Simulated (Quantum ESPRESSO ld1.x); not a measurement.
Results of a calculation; reference values are marked as such.
Pa LVII, 35 electrons, occupied as [Ar] 3d10 4s2 4p5. Level of theory: scalar-relativistic Kohn-Sham, LDA (Slater exchange, VWN5 correlation), spin-polarised, spherical densities, point nucleus; open shells are filled with parallel spins first (ld1.x of Quantum ESPRESSO 7.5).

Normalised radial functions P(r) = r R(r), r in bohr:

```
   r/bohr * 3d up (the largest magnitude, 2.8, reaches the edge; | marks zero)
 0.001598 *
 0.002291 *
 0.003257 *
 0.004669 *
 0.006639 *
 0.009515 |*
  0.01353 | *
  0.01939 |   *
  0.02757 |        *
  0.03952 |                 *
   0.0562 |                               *
  0.08055 |                                               *
   0.1145 |                                                      *
   0.1642 |                                            *
   0.2334 |                       *
   0.3346 |     *
   0.4758 |*
   0.6819 *
   0.9696 *
```

3d up: eigenvalue -6492.3 eV, 0 radial nodes, <r> = 0.137 bohr, 90 % of the charge inside 0.211 bohr.

Timing: the calculation behind this needed 0.75 s on one thread (processor not recorded).
